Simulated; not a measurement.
Values are calculated unless marked as measured or tabulated.
Species: Ce2+. Configuration: [Xe] 4f2.

Code: a radial shooting solver on a logarithmic mesh with Libxc functionals. Model: scalar-relativistic Kohn-Sham, r2SCAN, spin-polarised, spherical densities, finite nucleus; open shells are filled with parallel spins first (spin-orbit coupling, left out, can overturn this in heavy ions); meta-GGA in the generalised Kohn-Sham scheme; Fermi nuclear charge, rms radius 4.8771 fm.

Energy parts (hartree):
total: -8860.5451
kinetic: 9390.9607
electron-nucleus: -21448.4989
Hartree: 3406.8341
exchange-correlation: -209.8410

Orbitals (lengths in bohr, moments of r in powers of bohr; r(max) is where P^2 peaks):
orbital,occ.,eigenvalue (hartree),<r>,r(max),<r^2>
1s up,1,-1482.455,0.02458,0.01574,0.0008212
1s down,1,-1482.455,0.02458,0.01574,0.0008212
2s down,1,-238.2451,0.1052,0.08902,0.01306
2s up,1,-238.2445,0.1052,0.08902,0.01306
2p down,3,-213.2804,0.09237,0.07169,0.01042
2p up,3,-213.2800,0.09237,0.07169,0.01042
3s up,1,-51.70674,0.2781,0.2543,0.08840
3s down,1,-51.68691,0.2780,0.2542,0.08835
3p up,3,-43.72070,0.2763,0.2490,0.08853
3p down,3,-43.70076,0.2763,0.2489,0.08847
3d up,5,-32.38647,0.2536,0.2055,0.07580
3d down,5,-32.37065,0.2535,0.2054,0.07572
4s up,1,-10.75881,0.6392,0.5938,0.4607
4s down,1,-10.69676,0.6389,0.5936,0.4602
4p up,3,-8.14525,0.6772,0.6200,0.5212
4p down,3,-8.08113,0.6768,0.6197,0.5207
4d up,5,-4.37406,0.7501,0.6542,0.6531
4d down,5,-4.30686,0.7498,0.6537,0.6528
5s up,1,-1.89236,1.546,1.390,2.683
5s down,1,-1.84969,1.560,1.397,2.734
5p up,3,-1.25566,1.783,1.570,3.590
5p down,3,-1.22228,1.801,1.580,3.662
4f up,2,-0.47573,1.201,0.7253,1.954
4f down,0,-0.41347,1.230,0.7259,2.073

The highest occupied level is 4f up at -12.945 eV. The electron density at the nucleus is 3.975e+05 e/bohr^3 (large components only). Summed over all electrons, <r^2> = 43.21 bohr^2, which gives a Langevin (diamagnetic) susceptibility term of -34.2 x 10^-6 cm^3/mol. The spin density at the nucleus is 0.916 e/bohr^3 (1s 0.007, 2s -0.009, 3s -2.585, 4s -0.935, 5s 4.439). For comparison, the ionisation energy in NIST's Atomic Spectra Database is 20.197 eV (semi-empirical). In exact Kohn-Sham theory the highest level is minus the ionisation energy, but local and semilocal functionals leave it too shallow, through self-interaction and a potential that decays too fast; potentials with the right tail come closer. The density falls to 0.001 e/bohr^3 at r = 3.66 bohr. Spin moment in Bohr magnetons: 2.

The calculation behind this took 0.19 s on one thread (processor not recorded).
